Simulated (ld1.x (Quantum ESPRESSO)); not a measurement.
cerium (Ce): PAW pseudisation with PBE, scalar-relativistic reference atom.

```
Element                 : Ce (Z = 58)
Generator               : ld1.x (Quantum ESPRESSO) 7.5
Type                    : PAW
Functional              : PBE
Relativity              : scalar-relativistic
Frozen core             : [Kr] 4d10
Valence charge          : 12
Reference configuration : 4f1 5s2 5p6 5d1 6s2 6p0
Partial waves           : 5s (bound): rcut 2.60, rcutus 3.15 bohr; 6s (bound): rcut 2.60, rcutus 3.15 bohr; 5p (bound): rcut 2.30, rcutus 2.70 bohr; 6p (bound, empty): rcut 2.30, rcutus 2.70 bohr; 5d (bound): rcut 2.55, rcutus 3.05 bohr; 5d channel at 1.35 Ry: rcut 2.55, rcutus 3.05 bohr; 4f (bound): rcut 1.45, rcutus 1.80 bohr; 4f channel at 2.7 Ry: rcut 1.45, rcutus 1.80 bohr
Local potential         : all-electron potential smoothed inside 1.34 bohr (lloc = -1)
Core correction         : a·sin(br)/r model core, default radius (ld1.x builds one for every PAW set, though the input has nlcc=.false.)
Augmentation charge     : BESSEL, radius 1.50 bohr
```

What the tests gave:

```
Configuration tests                       : test run stopped at test 5 of 7 (negative rho)
Lowest eigenvalue of the overlap operator : -0.35 (d channel); it is negative, so in a basis up to 400 Ry S is not positive definite and the file is unfit for use
```

The ghost test of this file was not conclusive. Its overlap operator is not positive definite in a basis up to 400 Ry (lowest eigenvalue s -0.16, p -0.21, d -0.35), so the file is unfit for use: the generalised eigenproblem breaks down once the basis is large enough, and its test numbers describe a broken file.

Generation and tests took about 2.9 s on one core of a shared server CPU.
